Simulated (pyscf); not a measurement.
cyclic C₂HO (SMILES [C]1=CO1) [doublet] → •HC=C=O, a ring opening (doublet surface; C–O broken, none formed). PySCF, gas phase, ωB97X-D3(BJ)/def2-SVP geometries. MP2 and CC: frozen core, UHF for open shells. ΔMP2 is the change of the MP2 total energy from the triple- to the quadruple-zeta basis. Energies in kcal/mol from the reactant's lowest minimum found.

Small-basis levels: PySCF, no dispersion term, spherical d functions. Open shells are spin-unrestricted. 

### Question
In single points B3LYP/6-31G* puts the saddle at 21.8 kcal/mol and the reaction energy at -54.2 kcal/mol. Should these be trusted to within a few kcal/mol? Compare with CCSD(T)/def2-TZVPP + ΔMP2(QZVPP).

### Answer
CCSD(T)/def2-TZVPP + ΔMP2(QZVPP) gives ΔE‡ = 23.0 kcal/mol and ΔE = -52.0 kcal/mol. B3LYP/6-31G* lies 1.2 kcal/mol under it in the barrier and 2.2 kcal/mol under it in the reaction energy, so on this step it holds to within 3.0 kcal/mol. CCSD(T)/def2-TZVPP + ΔMP2(QZVPP) has limits of its own. Another saddle between the same species, by other bonds, lies lower (10.5 kcal/mol against 25.7 kcal/mol at ωB97M-D3(BJ)/def2-TZVP). The CCSD(T) − MP2 part came from the unnamed code, without density fitting, on the same reference. An open-shell T1 diagnostic exceeds 0.045. A UHF reference is spin-contaminated (<S²> up to 1.12), which harms MP2 most.
